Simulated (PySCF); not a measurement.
ClK (SMILES [Cl][K]), singlet, geometry from GFN2-xTB (such geometries of metal compounds can be far from the true shape).

Here is a job for PySCF.
```python
from pyscf import gto, scf

mol = gto.Mole()
mol.atom = '''
    K    -0.00000000   -0.00000000   -1.21784993
    Cl    0.00000000    0.00000000    1.36112639
'''
mol.basis = 'sto-3g'
mol.verbose = 5
mol.build()

mf = scf.RHF(mol)
mf.kernel()
```

**Question.** What does this run give for the HOMO-LUMO gap, Mulliken (on the basis functions themselves) charges in atom order, total energy, dipole moment?

**Answer.** 
The HOMO-LUMO gap is 10.16 eV, the Mulliken (on the basis functions themselves) charges in atom order comes out as K1 0.64, Cl2 -0.64 and the total energy is -1047.7370 Eh. The dipole moment is 9.56 D.
